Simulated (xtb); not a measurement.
C₂H₃F₂Ga, SMILES C=[CH][Ga]([F])[F]. All values are semi-empirical tight-binding results from xtb (GFN2-xTB unless named), good for trends rather than for accurate numbers. Geometry: GFN2-xTB. The structure was generated by enumeration; whether it is a known compound was not checked. One conformer was computed; it need not be the lowest.

For metal compounds this method's bond lengths and energies can be far off.

```json
{
 "point_group_as_xtb_finds_it": "Cs",
 "orbital_gap": "4.13 eV",
 "zero_point_energy": "26.7 kcal/mol",
 "G − E(el) at 298.15 K (modified RRHO)": "6.2 kcal/mol"
}
```
